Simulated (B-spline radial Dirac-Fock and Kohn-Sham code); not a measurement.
# What relativity does to the binding energies of Db⁸⁴⁺

System: the Db⁸⁴⁺ ion in the configuration [Ar] 3d3 (predicted ground configuration).

Both columns are ΔSCF binding energies of the configuration average from a radial atomic solver: non-relativistic Hartree-Fock with a point nucleus, and Dirac-Fock with a finite nucleus and the Coulomb interaction alone, averaged over the two j levels with weights 2j+1.

```
shell  Hartree-Fock (eV)  Dirac-Fock (eV)  shift (eV)  shift (%)
   1s           140228.6         169590.6   +29362.00     +20.94
   2s            30910.4          39510.7    +8600.35     +27.82
   2p            30274.2          33450.3    +3176.07     +10.49
   3s            12570.5          15161.7    +2591.15     +20.61
   3p            12284.5          13414.8    +1130.36      +9.20
   3d            11875.3          12043.1     +167.82      +1.41
```

Relativity binds 1s, 2s, 2p, 3s, 3p, 3d more strongly, among those listed most of all 2s in relative terms.

Values without a named source are computed, but for edge energies of neutral atoms, which are taken from tables.
